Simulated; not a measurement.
Input (CCSD(T)/aug-cc-pVDZ):

Input:
```yaml
crystal:
  periodic: [false, false, false]
  atoms:
    - {symbol: C, position_ang: [-1.82422356, -0.00727496, -0.06648002]}
    - {symbol: C, position_ang: [-0.54561495, 0.31879722, -0.02996540]}
    - {symbol: C, position_ang: [0.69460172, -0.03732280, 0.02657261]}
    - {symbol: O, position_ang: [1.85279792, -0.16939667, 0.07307410]}
    - {symbol: H, position_ang: [-2.60217544, 0.74973474, -0.11870559]}
    - {symbol: H, position_ang: [-2.16878719, -1.03975820, -0.04665032]}
basis:
  gaussian:
    orbitals: aug-cc-pVDZ
total_charge: 1
magnetization: {spin_polarized: true, initial_magnetization: 1}
correlation: {method: ccsd_t, electrons: outside_noble_gas}
```

Output:

```
Functional definition: HF
integrals: 0.28 GiB planned
1105 factors; integrals over basis functions are off by at most 7.4e-4 eV
mean field: 0.32 GiB planned
mean field evaluation 1: about -5145.7197 eV, gradient 3.0e1 eV
mean field evaluation 2: about -5145.7219 eV, gradient 3.0e1 eV
mean field evaluation 4: about -5149.9315 eV, gradient 4.7e0 eV
mean field evaluation 8: about -5150.2657 eV, gradient 7.2e-1 eV
mean field evaluation 16: about -5150.3653 eV, gradient 7.8e-4 eV
mean field evaluation 32: about -5150.0437 eV, gradient 1.7e0 eV
mean field evaluation 64: about -5147.0722 eV, gradient 3.3e0 eV
mean field evaluation 96: about -5148.5147 eV, gradient 1.5e-1 eV
mean field evaluation 128: about -5147.2498 eV, gradient 7.5e-4 eV
mean field -5150.36529748 eV, -189.2724336393 hartree, gradient 3.4e-6 eV, S^2 1.089411; 5 other end points of the search recorded, 0 dependent functions left out
determinant -5150.36529748 eV, -189.2724336393 hartree, with singles and doubles -5165.49224757 eV, -189.8283388019 hartree
determinant -5148.51503040 eV, -189.2044375782 hartree, with singles and doubles -5163.42137100 eV, -189.7522354916 hartree
determinant -5147.24979447 eV, -189.1579410156 hartree, with singles and doubles -5161.76765862 eV, -189.6914626825 hartree
determinant -5146.88858489 eV, -189.1446668084 hartree, with singles and doubles -5162.17130171 eV, -189.7062962924 hartree
4 core orbitals not correlated
reference -5150.36529748 eV, -189.2724336393 hartree; 10, 9 occupied and 96, 97 virtual orbitals, 1105 factors
second order -14.08382310 eV of doubles, -0.00000000 eV of singles
coupled cluster: 0.83 GiB planned
cycle   1  -15.10107598 eV  change   -4.2e-1 eV  update   2.2e-2
cycle   2  -15.12342514 eV  change   -2.2e-2 eV  update   6.5e-3
cycle   3  -15.12524536 eV  change   -1.8e-3 eV  update   3.6e-3
cycle   4  -15.12944329 eV  change   -4.2e-3 eV  update   2.3e-3
cycle   5  -15.13231576 eV  change   -2.9e-3 eV  update   1.2e-3
cycle   6  -15.13444105 eV  change   -2.1e-3 eV  update   5.8e-4
cycle   7  -15.13531810 eV  change   -8.8e-4 eV  update   1.9e-4
cycle   8  -15.13559416 eV  change   -2.8e-4 eV  update   9.5e-5
cycle   9  -15.13575490 eV  change   -1.6e-4 eV  update   3.6e-5
cycle  10  -15.13577744 eV  change   -2.3e-5 eV  update   1.5e-5
cycle  11  -15.13579418 eV  change   -1.7e-5 eV  update   5.2e-6
coupled cluster: 0.84 GiB planned
perturbative correction -0.70287261 eV, -0.0258300920 hartree
Total energy: -5166.20396427 eV, -189.8544939079 hartree
```

This state (charge 1, doublet) is run at the relaxed geometry of the species with charge 0 and multiplicity 1.

The determinant is spin-contaminated: <S^2> is 1.09 against 0.75 for a pure state.
